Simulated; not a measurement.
Born–Oppenheimer molecular dynamics of C2H7NSi2 (12 atoms, charge 0, multiplicity 1). It starts from a relaxed structure.

Method: RHF/STO-3G.

| Item | Value |
| --- | --- |
| ensemble | NVT, Langevin thermostat |
| time step | 0.25 fs |
| steps asked | 223 |
| set temperature | 300 K |
| friction | 0.01 /fs |
| seed | 334552 |

Frames 0.25 fs apart, positions in Å, forces in eV/Å.

Velocities at 12.5 fs (Å/ps):

```
N 3.48 -0.29 0.45
C 2.40 0.01 0.78
C 4.96 -2.16 4.28
Si 1.35 1.46 0.53
Si -0.56 -1.81 0.86
H 4.97 5.15 -3.28
H 4.31 4.26 1.17
H 16.33 19.71 11.00
H 19.56 5.83 -13.25
H -15.69 -8.26 -19.34
H -23.96 -5.24 -2.49
H -1.36 27.98 -0.08
```

```xyz
12
Properties=species:S:1:pos:R:3:forces:R:3 time_fs=12.5 energy_less_start_eV=0.205 T=155
N -1.745 1.340 1.077 -0.23 0.27 0.41
C -0.895 0.218 0.790 0.17 1.53 0.68
C -0.987 -1.053 0.574 -2.29 -2.21 -0.73
Si 0.672 -0.518 0.324 -0.64 0.00 0.72
Si 1.630 -0.178 -1.633 -0.45 0.00 -0.99
H -2.620 1.073 1.563 0.16 -0.49 -0.45
H -1.318 2.019 1.730 0.48 -0.23 -0.39
H -1.819 -1.784 0.495 1.26 0.79 0.29
H 1.528 -0.774 1.419 0.51 -0.01 0.12
H 2.599 0.797 -1.366 0.54 0.61 -0.25
H 2.323 -1.326 -2.138 -0.32 0.18 0.02
H 0.660 0.331 -2.598 0.81 -0.44 0.57
12
Properties=species:S:1:pos:R:3:forces:R:3 time_fs=12.8 energy_less_start_eV=0.199 T=167
N -1.744 1.340 1.077 -0.16 0.32 0.40
C -0.894 0.218 0.790 0.19 1.51 0.68
C -0.986 -1.054 0.575 -2.11 -2.01 -0.70
Si 0.673 -0.517 0.324 -0.62 0.00 0.72
Si 1.630 -0.178 -1.633 -0.65 0.01 -1.06
H -2.619 1.075 1.562 0.11 -0.51 -0.42
H -1.317 2.020 1.730 0.46 -0.26 -0.42
H -1.814 -1.779 0.498 1.08 0.60 0.27
H 1.534 -0.773 1.416 0.49 -0.01 0.12
H 2.595 0.795 -1.371 0.66 0.69 -0.21
H 2.317 -1.327 -2.139 -0.28 0.14 -0.01
H 0.660 0.338 -2.598 0.84 -0.48 0.62
12
Properties=species:S:1:pos:R:3:forces:R:3 time_fs=13.0 energy_less_start_eV=0.193 T=178
N -1.744 1.340 1.077 -0.10 0.35 0.40
C -0.894 0.218 0.790 0.21 1.50 0.68
C -0.985 -1.054 0.576 -1.89 -1.76 -0.66
Si 0.673 -0.517 0.324 -0.59 0.00 0.73
Si 1.629 -0.179 -1.633 -0.82 0.05 -1.12
H -2.618 1.076 1.561 0.06 -0.52 -0.39
H -1.316 2.021 1.730 0.45 -0.28 -0.44
H -1.809 -1.773 0.501 0.85 0.38 0.24
H 1.540 -0.771 1.413 0.46 -0.01 0.12
H 2.592 0.794 -1.376 0.76 0.75 -0.17
H 2.309 -1.328 -2.139 -0.23 0.09 -0.03
H 0.660 0.345 -2.598 0.87 -0.53 0.66
12
Properties=species:S:1:pos:R:3:forces:R:3 time_fs=13.2 energy_less_start_eV=0.188 T=185
N -1.743 1.340 1.077 -0.06 0.36 0.39
C -0.893 0.218 0.790 0.23 1.48 0.68
C -0.984 -1.055 0.577 -1.64 -1.48 -0.62
Si 0.673 -0.517 0.324 -0.56 0.00 0.74
Si 1.629 -0.179 -1.633 -0.97 0.11 -1.16
H -2.617 1.076 1.560 0.02 -0.53 -0.37
H -1.315 2.022 1.730 0.44 -0.30 -0.46
H -1.803 -1.767 0.505 0.58 0.12 0.21
H 1.546 -0.770 1.410 0.42 -0.01 0.10
H 2.589 0.794 -1.381 0.83 0.78 -0.14
H 2.302 -1.330 -2.140 -0.18 0.03 -0.07
H 0.661 0.353 -2.597 0.88 -0.58 0.68
12
Properties=species:S:1:pos:R:3:forces:R:3 time_fs=13.5 energy_less_start_eV=0.184 T=181
N -1.742 1.340 1.077 -0.04 0.36 0.38
C -0.893 0.218 0.791 0.25 1.44 0.67
C -0.983 -1.055 0.577 -1.35 -1.17 -0.57
Si 0.674 -0.516 0.324 -0.54 0.00 0.75
Si 1.629 -0.180 -1.633 -1.09 0.19 -1.19
H -2.616 1.077 1.559 0.01 -0.53 -0.35
H -1.314 2.022 1.729 0.43 -0.30 -0.46
H -1.797 -1.760 0.508 0.30 -0.14 0.18
H 1.552 -0.769 1.407 0.38 0.00 0.09
H 2.587 0.794 -1.385 0.89 0.80 -0.11
H 2.294 -1.331 -2.141 -0.13 -0.03 -0.10
H 0.663 0.360 -2.596 0.89 -0.62 0.70
12
Properties=species:S:1:pos:R:3:forces:R:3 time_fs=13.8 energy_less_start_eV=0.181 T=179
N -1.742 1.341 1.077 -0.01 0.34 0.34
C -0.893 0.218 0.791 0.28 1.38 0.65
C -0.982 -1.056 0.578 -1.04 -0.83 -0.52
Si 0.674 -0.516 0.324 -0.53 0.00 0.77
Si 1.629 -0.181 -1.633 -1.18 0.29 -1.20
H -2.616 1.077 1.558 -0.01 -0.52 -0.33
H -1.312 2.022 1.727 0.42 -0.28 -0.44
H -1.791 -1.754 0.511 0.00 -0.42 0.15
H 1.559 -0.768 1.403 0.34 0.00 0.08
H 2.586 0.794 -1.390 0.92 0.79 -0.09
H 2.286 -1.332 -2.142 -0.08 -0.09 -0.13
H 0.665 0.367 -2.596 0.89 -0.65 0.72
12
Properties=species:S:1:pos:R:3:forces:R:3 time_fs=14.0 energy_less_start_eV=0.180 T=179
N -1.741 1.341 1.077 0.02 0.31 0.30
C -0.892 0.219 0.792 0.31 1.29 0.62
C -0.982 -1.056 0.578 -0.73 -0.47 -0.46
Si 0.674 -0.515 0.325 -0.52 0.01 0.78
Si 1.629 -0.181 -1.633 -1.23 0.40 -1.20
H -2.615 1.076 1.555 -0.04 -0.51 -0.29
H -1.310 2.022 1.726 0.40 -0.27 -0.41
H -1.785 -1.748 0.514 -0.30 -0.70 0.12
H 1.566 -0.766 1.400 0.30 0.01 0.07
H 2.586 0.796 -1.395 0.94 0.76 -0.08
H 2.279 -1.333 -2.142 -0.03 -0.14 -0.16
H 0.667 0.374 -2.595 0.87 -0.68 0.72
12
Properties=species:S:1:pos:R:3:forces:R:3 time_fs=14.2 energy_less_start_eV=0.180 T=171
N -1.741 1.341 1.077 0.05 0.28 0.26
C -0.892 0.219 0.792 0.35 1.19 0.58
C -0.981 -1.057 0.579 -0.42 -0.11 -0.41
Si 0.675 -0.515 0.325 -0.51 0.01 0.80
Si 1.628 -0.182 -1.633 -1.25 0.52 -1.18
H -2.615 1.075 1.553 -0.05 -0.48 -0.27
H -1.308 2.022 1.724 0.37 -0.25 -0.39
H -1.779 -1.743 0.517 -0.59 -0.97 0.09
H 1.573 -0.766 1.396 0.25 0.01 0.06
H 2.586 0.797 -1.400 0.94 0.71 -0.07
H 2.271 -1.334 -2.143 0.01 -0.19 -0.19
H 0.670 0.381 -2.594 0.85 -0.71 0.71
12
Properties=species:S:1:pos:R:3:forces:R:3 time_fs=14.5 energy_less_start_eV=0.182 T=169
N -1.740 1.341 1.077 0.07 0.24 0.22
C -0.892 0.220 0.793 0.38 1.09 0.54
C -0.980 -1.058 0.579 -0.11 0.23 -0.36
Si 0.675 -0.515 0.325 -0.50 0.01 0.83
Si 1.628 -0.182 -1.633 -1.24 0.62 -1.16
H -2.615 1.075 1.550 -0.05 -0.46 -0.24
H -1.304 2.021 1.722 0.35 -0.22 -0.35
H -1.774 -1.739 0.520 -0.87 -1.23 0.06
H 1.580 -0.764 1.393 0.21 0.02 0.04
H 2.586 0.799 -1.404 0.92 0.66 -0.06
H 2.264 -1.335 -2.145 0.05 -0.23 -0.21
H 0.673 0.387 -2.592 0.81 -0.72 0.69
12
Properties=species:S:1:pos:R:3:forces:R:3 time_fs=14.8 energy_less_start_eV=0.183 T=168
N -1.739 1.341 1.077 0.09 0.19 0.16
C -0.892 0.220 0.793 0.41 0.97 0.50
C -0.980 -1.058 0.579 0.17 0.56 -0.31
Si 0.676 -0.514 0.325 -0.49 0.00 0.86
Si 1.628 -0.182 -1.633 -1.20 0.72 -1.11
H -2.615 1.074 1.548 -0.06 -0.43 -0.20
H -1.300 2.020 1.720 0.32 -0.18 -0.30
H -1.769 -1.735 0.523 -1.13 -1.46 0.04
H 1.587 -0.763 1.390 0.15 0.03 0.01
H 2.586 0.802 -1.408 0.89 0.58 -0.05
H 2.258 -1.337 -2.146 0.08 -0.26 -0.23
H 0.677 0.393 -2.589 0.76 -0.73 0.65
12
Properties=species:S:1:pos:R:3:forces:R:3 time_fs=15.0 energy_less_start_eV=0.183 T=174
N -1.739 1.341 1.077 0.11 0.14 0.09
C -0.891 0.220 0.794 0.43 0.85 0.46
C -0.979 -1.059 0.580 0.42 0.84 -0.27
Si 0.677 -0.514 0.325 -0.47 0.00 0.90
Si 1.627 -0.183 -1.633 -1.11 0.83 -1.05
H -2.615 1.073 1.545 -0.06 -0.41 -0.17
H -1.296 2.018 1.717 0.30 -0.13 -0.24
H -1.765 -1.733 0.525 -1.35 -1.65 0.02
H 1.595 -0.761 1.387 0.09 0.03 -0.02
H 2.587 0.806 -1.412 0.84 0.49 -0.05
H 2.251 -1.339 -2.147 0.11 -0.29 -0.25
H 0.681 0.398 -2.586 0.69 -0.72 0.59
12
Properties=species:S:1:pos:R:3:forces:R:3 time_fs=15.2 energy_less_start_eV=0.182 T=166
N -1.738 1.341 1.077 0.10 0.09 0.04
C -0.891 0.221 0.794 0.46 0.72 0.41
C -0.979 -1.060 0.580 0.61 1.08 -0.23
Si 0.677 -0.514 0.325 -0.43 0.00 0.94
Si 1.627 -0.183 -1.634 -1.01 0.93 -0.98
H -2.616 1.072 1.542 -0.05 -0.37 -0.15
H -1.292 2.016 1.714 0.28 -0.07 -0.18
H -1.761 -1.731 0.527 -1.52 -1.80 0.00
H 1.603 -0.760 1.385 0.03 0.04 -0.06
H 2.588 0.810 -1.417 0.78 0.39 -0.06
H 2.243 -1.341 -2.149 0.14 -0.30 -0.26
H 0.685 0.401 -2.582 0.61 -0.70 0.52
```

Of the whole run (56 fs, mean temperature of the second half 205 K): The mean temperature of the second half is 32 % below the set value. A run of 0.056 ps of so small a system gives no equilibrium averages. Limits of this set-up: minimal basis.

The run took 9.4 min on 1 thread of Intel(R) Xeon(R) Processor @ 2.50GHz (Skylake/Cascade Lake), with other jobs on the host, peak memory 0.097 GiB.
